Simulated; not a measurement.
Input:

Input:
```yaml
crystal:
  periodic: [false, false, false]
  atoms:
    - {symbol: N, position_ang: [-1.15644893, 0.10559007, 0.10949204]}
    - {symbol: C, position_ang: [0.14327585, 0.27480002, -0.02643780]}
    - {symbol: O, position_ang: [1.03921952, -0.59683604, -0.07594837]}
    - {symbol: H, position_ang: [-1.57929984, 1.03526068, 0.10968394]}
    - {symbol: H, position_ang: [0.50103112, 1.35149704, -0.10991451]}
basis:
  gaussian:
    orbitals: def2-TZVPD
hamiltonian:
  xc: {name: BLYP}
total_charge: -1
output: {forces: true}
```

Question: Predict the final energy.

Answer: -169.34691 Eh (BLYP/def2-TZVPD). The basis has 132 functions.

It need not be the lowest isomer of its formula. Whether it binds its extra electron was not tested at this geometry.
